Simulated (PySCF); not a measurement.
# Relaxation of singlet BrOF

Method: PySCF, PBE0, basis Br def2-TZVP, O def2-TZVP, F def2-TZVP (no relativity, density fitting). A (50,194) grid was used.

A hand-made bent start, of Cs symmetry, held to at least that symmetry:

```xyz
3
charge 0 multiplicity 1, angstrom
Br   -0.0522    0.0000   -0.3040
O    -1.4120    0.0000    0.6481
F     1.4059    0.0000    0.7170
```

At each step, columns x, y, z (Å) and Fx, Fy, Fz (eV/Å):

```
step 0  E − E(last) = 2.11 kJ/mol
Br  -0.052   0.000  -0.304  -1.085   0.000   0.253
O   -1.412   0.000   0.648   0.942   0.000  -0.510
F    1.406   0.000   0.717   0.144   0.000   0.257
step 1  E − E(last) = 0.10 kJ/mol
Br  -0.070   0.000  -0.318   0.261   0.000  -0.180
O   -1.376   0.000   0.650  -0.225   0.000   0.175
F    1.387   0.000   0.729  -0.036   0.000   0.005
step 2  E − E(last) = 0.01 kJ/mol
Br  -0.067   0.000  -0.323  -0.010   0.000   0.054
O   -1.376   0.000   0.654   0.032   0.000  -0.044
F    1.385   0.000   0.731  -0.021   0.000  -0.010
step 3  E − E(last) = 0.00 kJ/mol
Br  -0.067   0.000  -0.321   0.003   0.000  -0.001
O   -1.376   0.000   0.653   0.001   0.000  -0.011
F    1.385   0.000   0.730  -0.003   0.000   0.012
```

It ends at Cs with Br–F 1.793 Å, Br–O 1.632 Å; F–Br–O 107.6° (after a last refinement on a finer grid). A frequency run shows a minimum.

The relaxation took of the order of 12 core-seconds on a shared host.
